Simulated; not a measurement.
Start from `C=[CH][Al]([F])[F]` and change one atom or group to get `C=[C](O)[Al]([F])[F]`.

PBE0-D4/def2-TZVP geometries, multiplicity 1. Each molecule was computed in one conformer, which needn't be the lowest.

```csv
property,`C=[CH][Al]([F])[F]`
LUMO energy (B3LYP/def2-TZVPP) / eV,-1.59
LUMO energy (PBE0/def2-TZVPP) / eV,-1.36
HOMO energy (B3LYP/def2-TZVPP) / eV,-8.32
HOMO–LUMO gap (PBE/def2-TZVPP) / eV,5.17
size of the dipole moment (ωB97M-V/def2-TZVPP) / D,2.32
HOMO energy (PBE0/def2-TZVPP) / eV,-8.57
```

Problem. Give the same properties after the change, and the shifts. (An estimate is asked.)

Solution. Computed: 
```json
{"property": "LUMO energy (B3LYP/def2-TZVPP) / eV", "`C=[C](O)[Al]([F])[F]`": "-1.38", "shift": "0.21"}
{"property": "LUMO energy (PBE0/def2-TZVPP) / eV", "`C=[C](O)[Al]([F])[F]`": "-1.14", "shift": "0.22"}
{"property": "HOMO energy (B3LYP/def2-TZVPP) / eV", "`C=[C](O)[Al]([F])[F]`": "-7.04", "shift": "1.28"}
{"property": "HOMO–LUMO gap (PBE/def2-TZVPP) / eV", "`C=[C](O)[Al]([F])[F]`": "4.11", "shift": "-1.06"}
{"property": "size of the dipole moment (ωB97M-V/def2-TZVPP) / D", "`C=[C](O)[Al]([F])[F]`": "0.59", "shift": "-1.73"}
{"property": "HOMO energy (PBE0/def2-TZVPP) / eV", "`C=[C](O)[Al]([F])[F]`": "-7.27", "shift": "1.30"}
```

With PBE0 the HOMO rises by 1.30 eV and the LUMO rises by 0.22 eV, so the gap narrows by about 1.08 eV. PBE moves the HOMO by 1.39 eV and ωB97M-V by 1.33 eV. Dipoles are sizes alone; their direction can turn.

B3LYP here is the variant with VWN-RPA as its local correlation; programs differ in this.

Positive LUMOs are unbound, so they and the gaps depend on the basis.

Wall-clock times of runs on species here (8 to 9 atoms): PBE0-D4/def2-TZVPP single point (2 runs), 2.2 to 3 s each on 2 to 4 threads; B97M-V/def2-TZVPP single point, 8.5 s on 2 threads; wB97M-V/def2-TZVPP single point (2 runs), 8 to 10 s each on 2 to 4 threads; PBE0-D4/def2-TZVP relaxation (2 runs), 22 to 23 s each on 2 to 4 threads; PBE0-D4/def2-TZVP vibrational analysis, 1.9 min on 2 threads. The processor was Arm Neoverse V2 (where recorded). Some hosts were shared with other jobs. The program was a development build.
